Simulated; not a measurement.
Species: Se I. Configuration: [Ar] 3d8 4s2 4p4 5p2 (not the ground configuration). Method: scalar-relativistic Kohn-Sham, PBE, spin-polarised, spherical densities, finite nucleus; open shells are filled with parallel spins first; Fermi nuclear charge, rms radius 4.14 fm; computed with a radial shooting solver on a logarithmic mesh with Libxc functionals.

Local quantities along the radius. ELF = 1/(1 + alpha^2) is the electron localisation function; alpha = (tau - tau_W)/tau_unif compares the Pauli kinetic energy density with that of the uniform gas (summed over spins); -r V(r) is the screened charge that the Kohn-Sham potential of spin up presents (atomic units); s = |grad rho|/(2 (3 pi^2)^(1/3) rho^(4/3)) is the reduced gradient; 4 pi r^2 rho is in e/bohr. tau is taken from the large components.

r (bohr)	ELF	alpha	-r V(r)	s	4 pi r^2 rho
0.003112	1.000	0.02038	33.60	0.4834	3.124
0.003623	1.000	0.02113	33.52	0.4747	4.050
0.004218	1.000	0.02213	33.44	0.4688	5.222
0.00491	0.999	0.02344	33.34	0.4655	6.687
0.005671	0.999	0.02504	33.23	0.4648	8.393
0.006602	0.999	0.02722	33.10	0.4666	10.58
0.007686	0.999	0.03006	32.95	0.4710	13.19
0.008876	0.999	0.03358	32.78	0.4779	16.08
0.01033	0.999	0.03850	32.57	0.4881	19.56
0.01203	0.998	0.04520	32.34	0.5018	23.41
0.01389	0.997	0.05394	32.08	0.5184	27.29
0.01617	0.996	0.06696	31.77	0.5401	31.42
0.01883	0.993	0.08604	31.42	0.5667	35.33
0.02192	0.987	0.1149	31.02	0.5987	38.64
0.02531	0.976	0.1571	30.60	0.6340	40.89
0.02947	0.951	0.2279	30.10	0.6752	42.04
0.03431	0.894	0.3439	29.54	0.7167	41.78
0.03962	0.787	0.5206	28.94	0.7480	40.34
0.04613	0.607	0.8039	28.25	0.7554	38.04
0.0537	0.422	1.170	27.48	0.7119	35.76
0.06201	0.316	1.470	26.68	0.6095	34.55
0.07219	0.301	1.524	25.76	0.4620	35.14
0.08405	0.381	1.274	24.79	0.3400	37.98
0.09784	0.535	0.9326	23.76	0.2906	42.48
0.113	0.679	0.6869	22.70	0.3080	46.88
0.1315	0.772	0.5438	21.52	0.3709	49.66
0.1531	0.795	0.5074	20.25	0.4612	48.80
0.1769	0.747	0.5823	19.00	0.5590	44.25
0.2059	0.582	0.8466	17.64	0.6468	36.91
0.2397	0.347	1.373	16.22	0.6452	29.81
0.2768	0.235	1.804	14.85	0.4912	25.94
0.3223	0.293	1.555	13.45	0.2797	25.99
0.3752	0.502	0.9950	12.07	0.2100	28.92
0.4368	0.695	0.6629	10.69	0.2688	31.53
0.5044	0.772	0.5441	9.430	0.3765	31.10
0.5872	0.769	0.5487	8.188	0.5187	26.80
0.6836	0.678	0.6896	7.069	0.6849	20.01
0.7895	0.481	1.039	6.125	0.8390	13.60
0.9191	0.254	1.713	5.246	0.8893	8.723
1.07	0.193	2.046	4.490	0.7076	6.247
1.236	0.329	1.427	3.961	0.5109	5.421
1.439	0.632	0.7624	3.472	0.5062	5.027
1.675	0.800	0.5006	3.007	0.6606	4.341
1.95	0.808	0.4873	2.567	0.9159	3.232
2.252	0.673	0.6978	2.169	1.250	2.085
2.621	0.285	1.584	1.800	1.659	1.132
3.051	0.057	4.084	1.507	1.764	0.5963
3.524	0.046	4.539	1.065	0.9992	0.4154
4.103	0.222	1.873	1.259	0.3777	0.4253
4.776	0.558	0.8900	1.168	0.4788	0.4709
5.516	0.682	0.6830	1.103	0.7993	0.4548
6.421	0.673	0.6969	0.9347	1.290	0.3519
7.475	0.569	0.8708	0.7107	1.947	0.2133
8.703	0.382	1.272	0.5685	2.897	0.1035
10.05	0.188	2.078	0.5056	4.383	0.04292
11.7	0.057	4.079	0.4365	7.363	0.01340
13.62	0.010	9.746	0.3174	13.65	0.003116
15.73	0.001	27.37	0.1974	26.84	0.0005732

On this mesh the ELF has minima near r = 0.072, 0.28, 1.1, 3.5 bohr, which separate the shells, and maxima near 0.15 (0.80), 0.50 (0.77), 1.9 (0.81), 5.5 (0.68).

The run behind this took 0.28 s of wall time on one thread (processor not recorded).
